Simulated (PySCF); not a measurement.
The PySCF input:
```python
from pyscf import gto, scf, dft

mol = gto.Mole()
mol.atom = '''
    C     0.007376   -0.542581   -0.035516
    O    -0.023996    0.767211    0.026174
    H     1.056498   -0.912751    0.044622
    H    -0.435222   -0.988122    0.886279
    H    -0.473558   -0.981330   -0.927194
'''
mol.basis = '6-31g*'
mol.charge = 0
mol.spin = 1
mol.verbose = 4
mol.build()

mf = dft.UKS(mol)
mf.xc = 'pbe0'
mf.kernel()
mf.analyze()
```

Q: What does this run give for the <S^2>, HOMO energy, total energy, nuclear repulsion energy, number of basis functions, dipole moment?

A: 
* **<S^2>**: 0.754
* **HOMO energy**: -7.31 eV
* **total energy**: -114.9138 Eh
* **nuclear repulsion energy**: 35.1391 Eh
* **number of basis functions**: 34
* **dipole moment**: 1.98 D

These values belong to the state on which the SCF converged, which isn't shown to be the lowest.
